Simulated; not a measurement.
All-electron atom: Ra2+ in [Rn]. All-electron calculation, scalar-relativistic Kohn-Sham, LDA (Slater exchange, Perdew-Wang correlation), spin-polarised, spherical densities, finite nucleus; Fermi nuclear charge, rms radius 5.7211 fm; hard spherical wall at 3.5 bohr. Program: a radial shooting solver on a logarithmic mesh with Libxc functionals.

Unscreened Slater integrals over Kohn-Sham orbitals (eV). They are taken over the spin-up orbitals. Empty in this configuration: 5f.

integral     value
F0(6p,6p)   13.052
F2(6p,6p)   7.4317
F0(6p,6s)   13.826
G1(6p,6s)   9.0424
F0(6p,5d)   15.524
F2(6p,5d)   5.4503
G1(6p,5d)   1.8174
G3(6p,5d)   1.6881
F0(6p,5p)   15.937
F2(6p,5p)   4.5660
G0(6p,5p)  0.81114
G2(6p,5p)   1.1141
F0(6p,5f)   13.795
F2(6p,5f)   7.0754
G2(6p,5f)   5.6736
G4(6p,5f)   4.1387
F0(6s,6s)   14.912
F0(6s,5d)   17.438
G2(6s,5d)   3.2591
F0(6s,5p)   18.018
G1(6s,5p)   1.5418
F0(6s,5f)   14.930
G3(6s,5f)   5.6769
F0(5d,5d)   24.484
F2(5d,5d)   12.945
F4(5d,5d)   8.7648
F0(5d,5p)   26.616
F2(5d,5p)   13.792
G1(5d,5p)   17.093
G3(5d,5p)   10.736
F0(5d,5f)   17.934
F2(5d,5f)   7.8809
F4(5d,5f)   4.8394
G1(5d,5f)   8.7072
G3(5d,5f)   5.2988
G5(5d,5f)   3.7456
F0(5p,5p)   29.564
F2(5p,5p)   15.954
F0(5p,5f)   18.623
F2(5p,5f)   7.0439
G2(5p,5f)   4.8265
G4(5p,5f)   3.2599
F0(5f,5f)   15.045
F2(5f,5f)   7.7639
F4(5f,5f)   5.0825
F6(5f,5f)   3.7267

Cost: the run behind this needed 0.37 s of wall time on one thread of Arm Neoverse N1. The host was shared with other jobs.
